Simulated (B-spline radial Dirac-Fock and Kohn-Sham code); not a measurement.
6p1/2 photoionisation of Hs near threshold

System: neutral hassium, [Rn] 5f14 6d6 7s2 (predicted ground configuration). The computed 6p1/2 threshold is 79.21 eV; without correlation, outer thresholds are uncertain by 1 to 2 eV. With an open shell the threshold is an average over the terms of the final ion.

Level of theory: a relativistic central-field model (Hartree-Slater potential of the initial state, Latter tail, multipole expansion of the photon field, Dirac-Fock thresholds); a radial atomic solver. Interchannel coupling and autoionising resonances are not included, so magnitudes near threshold are approximate.

```
kinetic energy (eV)  σ (Mb)     β
                1.5    1.87  1.10
                2.3    1.96  1.27
                3.7    2.08  1.44
                5.7    2.17  1.60
                9.0    2.20  1.72
               14.0    2.07  1.81
               21.9    1.71  1.87
               34.2    1.22  1.88
               53.5   0.728  1.84
               83.7   0.389  1.73
              130.9   0.182  1.53
              204.6  0.0748  1.19
              319.9  0.0274  0.71
```

The cross section shows no minimum in this range. Its largest value, 2.20 Mb, lies 7 eV above threshold. β ranges from 0.43 (at 400.0 eV) to 1.88.
